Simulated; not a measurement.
Geometry optimisation, DFT PBE, scalar-relativistic, plane waves, PAW.

The input (input.yaml):

```yaml
accuracy: low
crystal:
  lattice:
    - [6.441688, 0.0, 0.0]
    - [0.0, 6.441688, 0.0]
    - [0.0, 0.0, 6.441688]
  atoms:
    - { symbol: O, position: [0.685067, 0.7500895, 0.5160261] }
    - { symbol: H, position: [0.8230885, 0.8097196, 0.517476] }
    - { symbol: H, position: [0.5939252, 0.8694907, 0.5093693] }
    - { symbol: O, position: [0.5834154, 0.2055417, 0.8466886] }
    - { symbol: H, position: [0.5642455, 0.2865756, 0.7214934] }
    - { symbol: H, position: [0.5357782, 0.0680822, 0.8086966] }
    - { symbol: O, position: [0.1568994, 0.3880494, 0.7210614] }
    - { symbol: H, position: [0.2978161, 0.3934991, 0.7732205] }
    - { symbol: H, position: [0.1069287, 0.5290211, 0.7364792] }
    - { symbol: O, position: [0.4046719, 0.4423648, 0.0835675] }
    - { symbol: H, position: [0.5457219, 0.4627381, 0.0356339] }
    - { symbol: H, position: [0.3821946, 0.2944452, 0.068656] }
    - { symbol: O, position: [0.809882, 0.0703925, 0.0925407] }
    - { symbol: H, position: [0.878004, -0.0160788, 0.1949609] }
    - { symbol: H, position: [0.7789952, 0.1973777, 0.166895] }
    - { symbol: O, position: [0.165661, 0.7558009, 0.34694] }
    - { symbol: H, position: [0.2257372, 0.7704108, 0.2098809] }
    - { symbol: H, position: [0.0596733, 0.6506395, 0.3291778] }
    - { symbol: O, position: [0.2039433, 0.2163104, 0.3633694] }
    - { symbol: C, position: [0.348267, 0.3506105, 0.43469] }
    - { symbol: O, position: [0.5315958, 0.3124863, 0.453713] }
    - { symbol: H, position: [0.2783419, 0.0872921, 0.3321527] }
    - { symbol: H, position: [0.2737812, 0.4988724, 0.4724903] }
basis:
  ecutwfc: 420.0
kpoints:
  mp_grid: { grid: [1, 1, 1] }
hamiltonian:
  xc: pbe
scf:
  occupations: { method: fermi_dirac, width: 0.02 }
  lower_state_search: "off"
relax:
  f_tol: 0.3
  max_steps: 15
  adjacent_minimum: "off"
```

Launched with:

```bash
$ dft run input.yaml --threads 1 --pin off --max-ram 3072MiB --backend cpu --events-out ev --progress --plain --runs-dir out
```

**Question.** Where does it end, and by what steps?

**Answer.** It did not converge within its limit. Limits of this set-up: coarse k mesh, low accuracy level. After 14 steps the energy has fallen by 4.197 eV; H11 moved furthest, 1.72 Å.

| step | energy less start (eV) | largest force component (eV/Å) | accepted |
| --- | --- | --- | --- |
| 0 | 0.0000 | 1.515 | yes |
| 1 | -1.0864 | 1.390 | yes |
| 2 | -1.6419 | 1.513 | yes |
| 3 | -2.0147 | 1.660 | yes |
| 4 | -2.3543 | 1.927 | yes |
| 5 | -2.6928 | 1.312 | yes |
| 6 | -2.9616 | 0.876 | yes |
| 7 | -3.1923 | 0.707 | yes |
| 8 | -3.3973 | 0.982 | yes |
| 9 | -3.5625 | 0.736 | yes |
| 10 | -3.7186 | 0.728 | yes |
| 11 | -3.8749 | 0.506 | yes |
| 12 | -3.9918 | 0.419 | yes |
| 13 | -4.0894 | 0.947 | yes |
| 14 | -4.1969 | 0.314 | yes |

```xyz
23
Lattice="6.4417 0.0000 0.0000 0.0000 6.4417 0.0000 0.0000 0.0000 6.4417" Properties=species:S:1:pos:R:3
O 4.627 4.987 4.370
H 5.036 5.806 4.706
H 4.292 5.262 3.491
O 4.046 1.583 5.784
H 3.722 1.294 4.896
H 4.229 0.774 6.314
O 0.607 3.523 3.964
H 1.185 3.589 4.767
H -0.274 3.872 4.234
O 2.460 3.724 -0.350
H 3.118 4.333 -0.749
H 2.961 2.856 -0.315
O 4.935 -0.362 1.239
H 5.806 -0.830 1.257
H 5.091 0.431 1.790
O 1.057 4.913 1.730
H 1.588 4.404 1.063
H 0.987 4.378 2.579
O 1.391 0.984 1.777
C 2.303 1.519 2.548
O 3.075 0.890 3.276
H 1.408 -0.051 1.831
H 2.272 2.633 2.509
```

Time of the run: 8.8 s on 1 thread of AMD EPYC 9R45 (Zen 5) (shared host), peak memory 0.4 GiB.
